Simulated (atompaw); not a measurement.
# Cs (Z = 55): PAW (atompaw) pseudisation with PBEsol, scalar-relativistic reference atom.

```
Element                 : caesium
Generator               : atompaw 4.2.0.5
Type                    : PAW
Functional              : PBEsol
Relativity              : scalar-relativistic
Frozen core             : [Kr] 4d10
Valence charge          : 9
Reference configuration : 5s2 5p6 5d0 6s1 6p0
Partial waves           : 5s (bound): rc 2.80 bohr; 6s (bound): rc 3.00 bohr; 5p (bound): rc 3.00 bohr; 6p (bound, empty): rc 3.00 bohr; 5d (bound, empty): rc 3.00 bohr; 5d channel at 3.1 Ry: rc 3.00 bohr
Local potential         : bessel scheme, radius 2.10 bohr
Core correction         : smooth core density matched at 2.65 bohr
Augmentation charge     : besselshape compensation charge, radius 2.45 bohr; PAW radius 3.00 bohr; waves and projectors: custom polynom vanderbiltortho
```

All-electron outer shells of the reference configuration (PBEsol, scalar-relativistic, ld1.x):

```
shell  level (eV)  outermost node (bohr)  outermost maximum (bohr)
   4p     -160.62                   0.36                      0.67
   4d      -74.20                   0.33                      0.72
   5s      -26.79                   0.82                      1.54
   5p      -13.55                   0.89                      1.79
   6s       -2.08                   2.11                      4.80
   6p       -0.73                   2.61                      6.64
   5d       -0.38                   1.06                      3.42
```

**Question.** Does the generator finish with these settings?

**Answer.** Yes, a potential is produced.

**Question.** Estimate the cutoffs (Ry, on a coarse ladder) from which the occupation-weighted sum of valence levels, in a spherical-Bessel basis at the reference potential, stays within 10 and 1 mRy of its value at 400 Ry.

**Answer.** 8 Ry and 15 Ry.

**Question.** What does a ghost test show?

**Answer.** No extra level below or beside the all-electron valence levels (s, p, d, f tested).

**Question.** Is the overlap operator S = 1 + Σ q|β⟩⟨β| positive definite (Bessel basis up to 400 Ry)?

**Answer.** Yes: its lowest eigenvalue is 0.55 (s channel).

Timing: the atompaw run behind this needed 7.2 s on one thread (processor not recorded).
